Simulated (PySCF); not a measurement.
Predicted microwave data (PBE0-D3(BJ)/def2-SVP geometry optimisation, gas phase in PySCF 2.14.0) for one isomer of C6H8N2OSi:

| Property | Result |
| --- | --- |
| Rotational constants | A = 1986, B = 747.6, C = 640.8 MHz |
| Dipole components | \|μa\| = 4.98 D, \|μb\| = 1.07 D, \|μc\| = 0.58 D |
| Inertial defect | -141.78 u·Å² |
| κ | -0.84 |

Question: Which structure is it? (One computed conformer of each.)
A. `[CH:1]#[C:2][Si@H:3]([O:4][CH3:5])[n:6]1[cH:7][cH:8][n:9][cH:10]1` with C2–Si3–O4–C5 35°, C2–Si3–N6–C7 50°
B. `[CH:1]#[C:2][SiH2:3][n:4]1[cH:5][n:6][cH:7][c:8]1[O:9][CH3:10]` with C2–Si3–N4–C5 0°, C7–C8–O9–C10 1°
C. `[CH:1]#[C:2][c:3]1[c:4]([O:5][SiH3:6])[cH:7][n:8][n:9]1[CH3:10]` with C3–C4–O5–Si6 -177°

Answer: A. It is C#C[Si@H](OC)n1ccnc1, an asymmetric top, point group C1. The candidates at the same level (rigid rotor, commonest isotopes):

```tsv
SMILES	A (MHz)	B (MHz)	C (MHz)	μa (D)	μb (D)	μc (D)	Δ (u·Å²)	point group	rotor
C#Cc1c(O[SiH3])cnn1C	1939	789.2	566.7	0.42	0.64	0.06	-9.26	near Cs	asymmetric top
C#C[Si@H](OC)n1ccnc1	1986	747.6	640.8	4.98	1.07	0.58	-141.78	C1	asymmetric top
C#C[SiH2]n1cncc1OC	2207	767.9	575.7	0.52	2.87	0.00	-9.28	Cs	asymmetric top
```

`C#Cc1c(O[SiH3])cnn1C` has C 12 % too low; `C#C[SiH2]n1cncc1OC` has A 11 % too high. No structure here is proved a minimum.

Time and hardware: 3 timed runs behind this (PBE0-D3(BJ)/def2-SVP geometry optimisation; inputs of 18 atoms) took 3.5 to 8.4 min of wall time each, on one thread of Intel Xeon at 2.7 GHz. The hosts were shared with other jobs.
